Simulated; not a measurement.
Results of a calculation; reference values are marked as such.
Ag5+, configuration [Ar] 3d10 4s2 4p5 4d6 5p1 (not the ground configuration).

Level of theory: scalar-relativistic Kohn-Sham, exchange-only r2SCAN, spin-polarised, spherical densities, finite nucleus; open shells are filled with parallel spins first (spin-orbit coupling, left out, can overturn this in heavy ions); meta-GGA in the generalised Kohn-Sham scheme; Fermi nuclear charge, rms radius 4.5454 fm (a radial shooting solver on a logarithmic mesh with Libxc functionals).

Energy parts (hartree):
total: -5304.53718
kinetic: 5513.53331
electron-nucleus: -12693.73384
Hartree: 2020.01752
exchange: -144.35416

Orbitals (lengths in bohr, moments of r in powers of bohr; r(max) is where P^2 peaks):
orbital,occ.,eigenvalue (hartree),r(max),<1/r>,<r^2>
1s up,1,-936.0310,0.02016,49.43,0.001309
1s down,1,-936.0143,0.02016,49.43,0.001309
2s up,1,-141.1834,0.1139,11.25,0.02145
2s down,1,-141.1227,0.1139,11.25,0.02144
2p up,3,-126.8671,0.09117,10.85,0.01692
2p down,3,-126.8125,0.09116,10.85,0.01691
3s up,1,-28.75083,0.3318,3.963,0.1544
3s down,1,-28.72311,0.3321,3.960,0.1543
3p up,3,-24.00834,0.3252,3.769,0.1562
3p down,3,-23.97058,0.3255,3.766,0.1559
3d up,5,-16.55617,0.2740,3.534,0.1421
3d down,5,-16.49415,0.2744,3.534,0.1417
4s up,1,-6.75982,0.8170,1.543,0.8929
4s down,1,-6.45651,0.8136,1.548,0.8930
4p up,3,-5.32302,0.8633,1.415,1.035
4p down,2,-5.01881,0.8610,1.416,1.039
4d up,5,-3.17489,0.9640,1.174,1.449
4d down,1,-2.87992,0.9656,1.166,1.483
4f up,0,-1.22523,1.457,0.6678,4.207
5s up,0,-2.16225,1.894,0.6505,4.578
5s down,0,-1.95264,1.930,0.6335,4.803
5p up,1,-1.77273,2.111,0.5774,5.696
5p down,0,-1.58834,2.167,0.5537,6.135
5d up,0,-1.21751,2.615,0.4689,8.739
6p up,0,-0.87040,4.248,0.3154,20.13

The highest occupied level is 5p up at -48.238 eV. The configuration is held as typed, so some empty levels lie below it. The density falls to 0.001 e/bohr^3 at r = 3.40 bohr. Spin moment in Bohr magnetons: 6.

The run behind this took 0.15 s (wall time) on one thread (processor not recorded).
